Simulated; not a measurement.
Steps of a relaxation of CH4FInSe (`C[Se][InH][F]`) with RKS PBE0-D4/def2-TZVP.

```sh
$ dft run in.yaml --threads 4 --pin off --events-out ev --progress --plain --max-ram 10444MiB
```

```yaml
crystal:
  periodic: [false, false, false]
  atoms:
    - {symbol: C, position_ang: [-0.404980, 1.319040, -0.435640]}
    - {symbol: Se, position_ang: [-0.164350, 0.794840, 1.450850]}
    - {symbol: In, position_ang: [0.495180, -1.566660, 0.858590]}
    - {symbol: F, position_ang: [0.465880, -1.719590, -1.118500]}
    - {symbol: H, position_ang: [-1.186730, 0.708800, -0.883730]}
    - {symbol: H, position_ang: [-0.695750, 2.365180, -0.440860]}
    - {symbol: H, position_ang: [0.532850, 1.184060, -0.970790]}
    - {symbol: H, position_ang: [0.957920, -3.085670, 1.540070]}
basis:
  gaussian: {orbitals: def2-TZVP}
hamiltonian: {xc: pbe0, dispersion: d4}
relax: {f_tol: 0.005, max_steps: 150}
```

Positions (Å) and forces (eV/Å) along the path, 17 of 36 steps:

```xyz
8
step=1 energy=-74334.3626 eV
C    -0.405    1.319   -0.436    0.041   -0.161    0.004
Se   -0.164    0.795    1.451    0.147   -0.554   -0.257
In    0.495   -1.567    0.859   -0.011    0.028   -0.084
F     0.466   -1.720   -1.119   -0.023    0.120    0.322
H    -1.187    0.709   -0.884    0.074    0.080   -0.021
H    -0.696    2.365   -0.441   -0.016    0.089    0.070
H     0.533    1.184   -0.971   -0.108    0.035   -0.015
H     0.958   -3.086    1.540   -0.104    0.363   -0.019
8
step=2 energy=-74334.3895 eV
C    -0.405    1.316   -0.457   -0.032    0.118    0.049
Se   -0.132    0.668    1.388   -0.177    0.602    0.031
In    0.508   -1.609    0.867    0.103   -0.401   -0.324
F     0.458   -1.687   -1.101    0.021   -0.068    0.039
H    -1.204    0.761   -0.947    0.064    0.017    0.088
H    -0.689    2.366   -0.344    0.050   -0.180   -0.036
H     0.512    1.233   -1.037   -0.054   -0.015    0.093
H     0.952   -3.048    1.631    0.025   -0.073    0.060
8
step=13 energy=-74334.4125 eV
C    -0.431    1.333   -0.445   -0.007    0.029   -0.020
Se   -0.187    0.673    1.390   -0.003    0.000   -0.003
In    0.521   -1.625    0.822    0.002   -0.003   -0.009
F     0.575   -1.753   -1.137    0.002    0.004    0.010
H    -1.298    0.861   -0.900    0.032    0.013    0.014
H    -0.594    2.406   -0.351    0.009   -0.041   -0.003
H     0.458    1.139   -1.040   -0.033   -0.003    0.012
H     0.957   -3.035    1.662   -0.001    0.000    0.001
8
step=14 energy=-74334.3984 eV rejected
C    -0.462    1.326   -0.445   -0.045    0.237   -0.399
Se   -0.257    0.647    1.388   -0.002   -0.012    0.019
In    0.540   -1.622    0.823    0.003    0.006   -0.087
F     0.724   -1.707   -1.136   -0.005    0.014    0.096
H    -1.434    0.994   -0.852    0.537    0.201    0.176
H    -0.437    2.431   -0.362   -0.015   -0.648   -0.083
H     0.367    0.967   -1.078   -0.474    0.202    0.281
H     0.960   -3.037    1.662    0.001    0.002   -0.004
8
step=15 energy=-74334.4125 eV
C    -0.434    1.335   -0.447    0.002   -0.011   -0.014
Se   -0.193    0.667    1.384   -0.008    0.020    0.025
In    0.524   -1.630    0.827   -0.003    0.011   -0.019
F     0.588   -1.744   -1.132    0.007   -0.010   -0.006
H    -1.312    0.878   -0.897    0.016    0.009    0.007
H    -0.580    2.410   -0.352    0.006   -0.021    0.004
H     0.447    1.126   -1.048   -0.018   -0.003    0.004
H     0.959   -3.041    1.665   -0.002    0.005   -0.001
8
step=16 energy=-74334.4135 eV
C    -0.442    1.330   -0.446    0.004   -0.001   -0.040
Se   -0.211    0.663    1.387   -0.007    0.010    0.023
In    0.527   -1.625    0.824    0.003    0.007   -0.010
F     0.630   -1.727   -1.134    0.005   -0.006   -0.001
H    -1.346    0.910   -0.881    0.035    0.028    0.015
H    -0.536    2.413   -0.357    0.008   -0.051   -0.008
H     0.421    1.074   -1.055   -0.046    0.013    0.022
H     0.958   -3.037    1.662   -0.001   -0.001   -0.002
8
step=17 energy=-74334.4094 eV rejected
C    -0.463    1.322   -0.444    0.008    0.131   -0.270
Se   -0.263    0.649    1.391    0.000   -0.027    0.014
In    0.539   -1.617    0.820    0.002    0.012   -0.039
F     0.734   -1.690   -1.135   -0.003    0.010    0.059
H    -1.434    1.003   -0.845    0.323    0.138    0.110
H    -0.422    2.420   -0.368   -0.016   -0.419   -0.068
H     0.351    0.946   -1.077   -0.316    0.159    0.197
H     0.958   -3.033    1.657    0.003   -0.006   -0.003
8
step=18 energy=-74334.4142 eV
C    -0.451    1.321   -0.446   -0.016    0.048    0.005
Se   -0.242    0.659    1.393    0.022   -0.022   -0.026
In    0.548   -1.612    0.827   -0.060   -0.009    0.005
F     0.672   -1.699   -1.131    0.023    0.002   -0.006
H    -1.384    0.955   -0.866    0.012   -0.001    0.018
H    -0.479    2.406   -0.363    0.004   -0.013   -0.024
H     0.385    1.011   -1.068   -0.010   -0.013    0.026
H     0.951   -3.039    1.654    0.025    0.007    0.002
8
step=20 energy=-74334.4171 eV
C    -0.470    1.316   -0.445   -0.003    0.080   -0.088
Se   -0.272    0.649    1.393   -0.007   -0.024   -0.017
In    0.545   -1.611    0.826   -0.001    0.003   -0.025
F     0.772   -1.664   -1.126   -0.002    0.004    0.032
H    -1.452    1.037   -0.830    0.121    0.041    0.051
H    -0.387    2.404   -0.380   -0.007   -0.154   -0.030
H     0.314    0.911   -1.086   -0.106    0.045    0.077
H     0.950   -3.041    1.648    0.005    0.004    0.000
8
step=22 energy=-74334.4197 eV
C    -0.492    1.317   -0.451    0.000    0.062   -0.111
Se   -0.336    0.613    1.378   -0.035    0.023    0.027
In    0.558   -1.623    0.836    0.005    0.040   -0.037
F     0.858   -1.625   -1.106    0.006   -0.024   -0.013
H    -1.514    1.167   -0.806    0.154    0.020    0.064
H    -0.267    2.386   -0.392   -0.029   -0.188   -0.009
H     0.214    0.815   -1.114   -0.094    0.053    0.081
H     0.979   -3.050    1.655   -0.005    0.013   -0.004
8
step=23 energy=-74334.4129 eV rejected
C    -0.509    1.297   -0.443   -0.037    0.292   -0.280
Se   -0.420    0.598    1.395    0.000   -0.068   -0.077
In    0.562   -1.592    0.815    0.028    0.001    0.038
F     0.952   -1.593   -1.113   -0.037    0.033    0.047
H    -1.559    1.285   -0.774    0.459    0.007    0.132
H    -0.132    2.334   -0.409   -0.177   -0.497   -0.059
H     0.112    0.683   -1.110   -0.237    0.250    0.201
H     0.995   -3.012    1.640    0.001   -0.018   -0.002
8
step=24 energy=-74334.4207 eV
C    -0.493    1.309   -0.452   -0.031   -0.067    0.134
Se   -0.417    0.591    1.383    0.052    0.014   -0.056
In    0.587   -1.593    0.827   -0.108   -0.028    0.018
F     0.857   -1.625   -1.117    0.039    0.025   -0.024
H    -1.518    1.224   -0.801   -0.006    0.034   -0.045
H    -0.195    2.352   -0.383    0.007    0.047   -0.046
H     0.176    0.757   -1.106   -0.003   -0.006   -0.002
H     1.002   -3.015    1.649    0.052   -0.021    0.020
8
step=26 energy=-74334.4262 eV
C    -0.507    1.304   -0.450    0.002   -0.006    0.002
Se   -0.449    0.578    1.378    0.000   -0.008   -0.003
In    0.570   -1.601    0.832   -0.003    0.011   -0.006
F     0.926   -1.585   -1.102    0.000    0.003    0.004
H    -1.543    1.311   -0.781   -0.001    0.006    0.000
H    -0.117    2.318   -0.405    0.003    0.000    0.000
H     0.096    0.694   -1.117   -0.004   -0.002   -0.002
H     1.025   -3.019    1.646    0.002   -0.004    0.005
8
step=31 energy=-74334.4275 eV
C    -0.520    1.298   -0.452   -0.002   -0.007   -0.009
Se   -0.523    0.544    1.365    0.002   -0.004    0.003
In    0.580   -1.597    0.833   -0.001    0.002    0.000
F     0.972   -1.561   -1.093    0.000    0.001    0.002
H    -1.554    1.422   -0.764    0.000    0.002   -0.001
H    -0.020    2.263   -0.407    0.003    0.003    0.004
H     0.003    0.633   -1.135   -0.003    0.002    0.002
H     1.061   -3.003    1.652    0.001    0.001    0.000
8
step=32 energy=-74334.4276 eV
C    -0.521    1.297   -0.452    0.000   -0.001    0.002
Se   -0.530    0.541    1.363   -0.001    0.000   -0.001
In    0.581   -1.596    0.834    0.000    0.001    0.001
F     0.976   -1.558   -1.092    0.000    0.001    0.000
H    -1.554    1.434   -0.763    0.000    0.001    0.000
H    -0.011    2.257   -0.406    0.001    0.000    0.000
H    -0.006    0.627   -1.137   -0.001    0.000    0.000
H     1.065   -3.001    1.653    0.000    0.000    0.000
8
step=34 energy=-74334.4277 eV
C    -0.524    1.296   -0.454    0.001    0.003    0.013
Se   -0.552    0.531    1.359   -0.001    0.001   -0.007
In    0.583   -1.595    0.835    0.000    0.005   -0.001
F     0.987   -1.551   -1.089    0.000    0.000   -0.002
H    -1.555    1.464   -0.758    0.005    0.000    0.000
H     0.015    2.239   -0.405   -0.005   -0.008   -0.004
H    -0.032    0.613   -1.143    0.000    0.002   -0.002
H     1.077   -2.997    1.654    0.000   -0.002    0.001
8
step=36 energy=-74334.4277 eV
C    -0.525    1.295   -0.453    0.000   -0.001   -0.001
Se   -0.556    0.529    1.358    0.000    0.000    0.000
In    0.584   -1.594    0.835    0.000    0.000    0.000
F     0.990   -1.550   -1.089    0.000    0.000    0.000
H    -1.554    1.471   -0.756    0.001    0.000    0.000
H     0.021    2.235   -0.406    0.000    0.000    0.000
H    -0.039    0.610   -1.144    0.000    0.001    0.000
H     1.079   -2.995    1.655    0.000    0.000    0.000
```

It took 2.2 min on 4 threads of an Arm Neoverse V1 on a shared host, with 0.54 GiB of host memory at the peak.
